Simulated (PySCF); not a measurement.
Series: molecular n-dopants and donors. Gas-phase values, no solvent. Each species was relaxed from one start; no search for lower structures was made at this level. Strings in code marks are SMILES.

The vertical ionisation energy (Delta-SCF) from two functionals at the same geometries (B3LYP-D3(BJ)/def2-SVP), both in PySCF: PBE-D3(BJ)/def2-SVP and CAM-B3LYP-D3(BJ)/def2-SVP. Delta-SCF ions had no search for a lower state. 

```csv
species,PBE-D3(BJ)/def2-SVP (eV),CAM-B3LYP-D3(BJ)/def2-SVP (eV)
TTF `C1=CSC(=C2SC=CS2)S1`,6.17,6.48
dihydrodimethylphenazine `CN1c2ccccc2N(C)c2ccccc21`,6.02,6.23
dipyranylidene `C1=CC(=C2C=COC=C2)C=CO1`,6.10,6.20
```

Over these rows, drawn at random from the members with no instability flagged (it was tested for open shells, ions and some series alone), PBE minus CAM-B3LYP-D3(BJ): mean -0.21 eV, from -0.31 eV to -0.10 eV.
